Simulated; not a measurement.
Q: These are the eigenvalues of the occupied orbitals of an atom or ion with whole-number occupations (eV). All-electron calculation, Dirac Kohn-Sham, PBEsol, spin-unpolarised, spherical densities, finite nucleus; Fermi nuclear charge, rms radius of each element as measured or else 0.836 A^(1/3) + 0.57 fm. Program: a radial shooting solver on a logarithmic mesh with Libxc functionals.

1s1/2: -101109.0
2s1/2: -18513.88
2p1/2: -17834.44
2p3/2: -14927.18
3s1/2: -4596.759
3p1/2: -4285.477
3p3/2: -3625.875
3d3/2: -3117.685
3d5/2: -2980.165
4s1/2: -1142.421
4p1/2: -1004.203
4p3/2: -837.2271
4d3/2: -612.8426
4d5/2: -581.7630
4f5/2: -288.3250
4f7/2: -280.7006
5s1/2: -261.1803
5p1/2: -210.2653
5p3/2: -174.3059
5d3/2: -100.4862
5d5/2: -95.4435
6s1/2: -65.8771
6p1/2: -51.8228
6p3/2: -45.7977

Which element is it, and in what charge state? The configuration may be excited. Open shells, if any, are shared by 2j + 1.

A: Z = 87, francium, charge +4: Fr4+ in [Hg] 6p3. The list shows which subshells hold electrons but not how many an open one holds; the 1s level, -3715.7 hartree, gives Z - s = 86.2 by -(Z - s)^2/2, which with screening and relativity narrows Z to a few neighbours, and the depths of the outer levels then fix element, charge and occupations together.

The run behind this needed 0.17 s (wall time) on one thread of Arm Neoverse V2. The host was shared with other jobs, which can slow a run.
